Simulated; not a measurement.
The gradient vanishes at this geometry of [Ge(OH)4]+ (point group C1).

```xyz
9

O     -0.3495     1.8431    -0.7243
Ge     0.6041     0.3371     0.0610
O     -0.9355     0.5620     0.9906
O      0.2011    -0.9979    -1.1276
O      1.1319    -1.3447     0.8333
H     -1.1157     1.5979    -1.2789
H     -0.9810     1.2957     1.6242
H     -0.5288    -1.5888    -0.8731
H      1.9734    -1.7043     0.4947
```
Charge +1, spin multiplicity 4.

Task: A frequency calculation with PBE0/def2-TZVP, unrestricted as run follows. What does it show?

Result: Minimum. Harmonic wavenumbers (cm⁻¹): 132, 138, 194, 298, 321, 329, 370, 386, 415, 549, 566, 618 (the lowest ones). At this level the state lies 83.3 kcal/mol above the end found at multiplicity 2. At this point <S²> = 3.77.
